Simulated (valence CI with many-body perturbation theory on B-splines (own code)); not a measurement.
# Bk83+: calculated level list

Method: configuration interaction combined with many-body perturbation theory (CI+MBPT): four valence electrons over a frozen Dirac-Fock core [Ne], radial functions for each j: 11 s, 11 p, 9 d, 7 f, 5 g, 2 h, 1 i, with the one-electron correlation potential Σ1, the two-electron term Σ2, the three-electron term Σ3, Breit, model QED; selected CI, second order for the rest (own B-spline code, finite nucleus).

No measured spectrum was set against this ion. As an estimate, large intervals hold to a few tenths of a per cent, small ones and those within an open d or f shell to about a per cent.

Levels 1 to 45 of 77, with energies above the lowest level, (3s^2 3p1/2^2) J=0. "Leading %" is the weight of the configuration and term that name the level; weights of strongly mixed levels are sums over their largest components and can fall short. In the jj column 3d3/2^4 stands for four electrons in 3d with j = 3/2. Lifetimes count E1, E2, E3, M1 and M2 decay at the calculated energies, and are blank where another channel may lead or the interval is too uncertain; long ones can be off by a factor of two.

```
No.  Configuration  Term  J  E (× 10³ cm⁻¹)  Leading %                    Leading jj  Lifetime
  1         3s²3p²    ³P  0            0.00         67          3s^2 3p1/2^2 (100 %)          
  2         3s²3p²    ³P  1           10929        100      3s^2 3p1/2 3p3/2 (100 %)   69.3 ps
  3         3s²3p²    ¹D  2           11026         66      3s^2 3p1/2 3p3/2 (100 %)   1.08 ns
  4          3s3p³   ³P°  2           13099         48       3s 3p1/2^2 3p3/2 (97 %)   15.7 ps
  5          3s3p³   ¹P°  1           13354         23       3s 3p1/2^2 3p3/2 (71 %)    185 fs
  6        3s²3p3d   ³F°  2           13432         74       3s^2 3p1/2 3d3/2 (98 %)   42.3 ps
  7        3s²3p3d   ³D°  1           14023         36       3s^2 3p1/2 3d3/2 (71 %)   16.0 fs
  8        3s3p²3d    ³D  1           15658         48      3s 3p1/2^2 3d3/2 (100 %)   8.34 ps
  9        3s3p²3d    ³D  2           15748         30      3s 3p1/2^2 3d3/2 (100 %)   8.40 ps
 10        3s²3p3d   ³P°  2           15946         47       3s^2 3p1/2 3d5/2 (99 %)    719 fs
 11        3s²3p3d   ³F°  3           15974         47      3s^2 3p1/2 3d5/2 (100 %)    913 fs
 12        3s3p²3d    ³D  3           18120         39      3s 3p1/2^2 3d5/2 (100 %)    875 fs
 13        3s3p²3d    ³D  2           18287         26       3s 3p1/2^2 3d5/2 (99 %)    824 fs
 14         3s²3p²    ³P  2           22050         65           3s^2 3p3/2^2 (99 %)   15.9 ps
 15         3s²3p²    ¹S  0           22280         67           3s^2 3p3/2^2 (99 %)   20.3 ps
 16          3s3p³   ³D°  2           23888         49       3s 3p1/2 3p3/2^2 (94 %)    166 fs
 17          3s3p³   ³D°  3           24116         95       3s 3p1/2 3p3/2^2 (95 %)    239 fs
 18          3s3p³   ³P°  0           24206         78       3s 3p1/2 3p3/2^2 (78 %)    161 fs
 19          3s3p³   ¹D°  2           24349         46       3s 3p1/2 3p3/2^2 (60 %)   78.6 fs
 20          3s3p³   ³P°  1           24384         24       3s 3p1/2 3p3/2^2 (70 %)    107 fs
 21          3s3p³   ³P°  1           24553         34       3s 3p1/2 3p3/2^2 (99 %)   24.4 fs
 22        3s²3p3d   ³F°  3           24797         48       3s^2 3p3/2 3d3/2 (95 %)   37.6 fs
 23        3s²3p3d   ³P°  1           24924         37       3s^2 3p3/2 3d3/2 (70 %)   17.7 fs
 24        3s²3p3d   ³P°  0           24925         78       3s^2 3p3/2 3d3/2 (78 %)   23.0 fs
 25        3s²3p3d   ³D°  2           24944         30       3s^2 3p3/2 3d3/2 (55 %)   14.5 fs
 26        3s3p²3d    ⁵F  2           26265         35   3s 3p1/2 3p3/2 3d3/2 (87 %)    786 fs
 27        3s3p²3d    ⁵D  0           26320         77   3s 3p1/2 3p3/2 3d3/2 (97 %)   3.52 ps
 28        3s3p²3d    ⁵D  1           26344         48  3s 3p1/2 3p3/2 3d3/2 (100 %)   1.25 ps
 29        3s3p²3d    ⁵F  3           26411         40   3s 3p1/2 3p3/2 3d3/2 (99 %)   1.10 ps
 30            3p⁴    ³P  2           26597         34        3p1/2^2 3p3/2^2 (51 %)   98.4 fs
 31        3s3p²3d    ³G  4           26612         33   3s 3p1/2 3p3/2 3d3/2 (99 %)   8.02 ps
 32        3s3p²3d    ³F  2           26752         50   3s 3p1/2 3p3/2 3d3/2 (83 %)   74.4 fs
 33            3p⁴    ¹S  0           26779         39        3p1/2^2 3p3/2^2 (59 %)   84.2 fs
 34        3s²3p3d   ³F°  4           26806         99       3s^2 3p3/2 3d5/2 (99 %)   40.9 ps
 35        3s3p²3d    ³D  3           26863         29   3s 3p1/2 3p3/2 3d3/2 (99 %)   33.7 fs
 36        3s3p²3d    ³P  1           26920         27   3s 3p1/2 3p3/2 3d3/2 (99 %)   31.8 fs
 37        3s²3p3d   ¹D°  2           26930         44       3s^2 3p3/2 3d5/2 (99 %)   1.02 ps
 38        3s3p²3d    ³G  3           26949         34   3s 3p1/2 3p3/2 3d3/2 (99 %)   30.6 fs
 39        3s3p²3d    ³D  1           26964         46   3s 3p1/2 3p3/2 3d3/2 (99 %)   27.8 fs
 40        3s3p²3d    ³D  2           26999         19   3s 3p1/2 3p3/2 3d3/2 (80 %)   20.6 fs
 41        3s²3p3d   ³D°  3           27147         67       3s^2 3p3/2 3d5/2 (98 %)    430 fs
 42        3s3p²3d    ³F  2           27252         21   3s 3p1/2 3p3/2 3d3/2 (55 %)   16.2 fs
 43        3s²3p3d   ¹P°  1           27278         61       3s^2 3p3/2 3d5/2 (98 %)    578 fs
 44        3s3p²3d    ³D  1           27298         37   3s 3p1/2 3p3/2 3d3/2 (99 %)   15.2 fs
 45         3s²3d²    ³P  0           27337         23           3s^2 3d3/2^2 (35 %)   19.4 fs
```

The ionisation energy to 3s²3p ²P°1/2 of the next ion comes out as 13093 eV (NIST: 13090 ± 190 eV (theoretical)). All 77 levels together are meant to be complete up to 30385 × 10³ cm⁻¹.

Timing: the calculation behind this took 3.4 min on one thread of Arm Neoverse V1. The host was shared with other jobs, which can slow a run.
